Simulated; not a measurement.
```yaml
crystal:
  periodic: [false, false, false]
  atoms:
    - {symbol: C, position_ang: [2.351546, 0.138742, -1.483323]}
    - {symbol: O, position_ang: [1.965894, 0.585634, -0.181125]}
    - {symbol: C, position_ang: [2.548657, 0.063938, 0.939620]}
    - {symbol: C, position_ang: [1.682892, -1.196867, 1.532210]}
    - {symbol: O, position_ang: [0.430748, -0.812110, 1.912956]}
    - {symbol: S, position_ang: [-0.871816, -1.043735, 0.666472]}
    - {symbol: O, position_ang: [-1.878642, -1.810887, 1.384691]}
    - {symbol: O, position_ang: [-0.154068, -1.504724, -0.530060]}
    - {symbol: C, position_ang: [-1.283299, 0.718773, 0.556118]}
    - {symbol: C, position_ang: [-2.003466, 1.130182, -0.741283]}
    - {symbol: F, position_ang: [-1.201342, 0.881114, -1.812223]}
    - {symbol: F, position_ang: [-2.204872, 2.468297, -0.656382]}
    - {symbol: C, position_ang: [-3.365493, 0.434990, -0.966497]}
    - {symbol: F, position_ang: [-4.130916, 0.634389, 0.129717]}
    - {symbol: F, position_ang: [-3.128882, -0.897613, -1.112300]}
    - {symbol: H, position_ang: [1.441338, -0.250130, -1.984278]}
    - {symbol: H, position_ang: [3.154063, -0.623873, -1.436220]}
    - {symbol: H, position_ang: [2.699805, 1.037304, -2.039956]}
    - {symbol: H, position_ang: [3.564552, -0.354735, 0.765642]}
    - {symbol: H, position_ang: [2.523599, 0.828100, 1.742524]}
    - {symbol: H, position_ang: [2.260395, -1.500115, 2.432777]}
    - {symbol: H, position_ang: [1.687142, -1.967673, 0.728721]}
    - {symbol: H, position_ang: [-1.899761, 0.948131, 1.445704]}
    - {symbol: H, position_ang: [-0.317506, 1.258907, 0.581345]}
    - {symbol: H, position_ang: [-3.870556, 0.833949, -1.874838]}
basis:
  gaussian: {orbitals: def2-TZVP, initial_orbitals: start.molden}
total_charge: 1
magnetization: {spin_polarized: true, initial_magnetization: 1}
hamiltonian: {xc: pbe0, dispersion: d4}
scf: {omitted_lower_state_checks: [starts]}
output: {orbitals: {seedname: orbitals}}
```

The file start.molden holds the orbitals of an earlier run on this structure, at another level or in another basis.

```sh
$ dft run in.yaml --threads 4 --pin off --events-out ev --progress --plain --max-ram 6963MiB
```

(1) Does this run fit into the memory that it is given?

Results:

(1) No. It has 531 basis functions, and the program plans for 9 GiB where 7 GiB are given.

The PBE0-D4/def2-TZVP single point behind this (25 atoms in its input) lasted 26 s of wall time on 4 threads of Intel Xeon at 2.5 GHz. The host was shared, so the time is rough. The program was a development build.
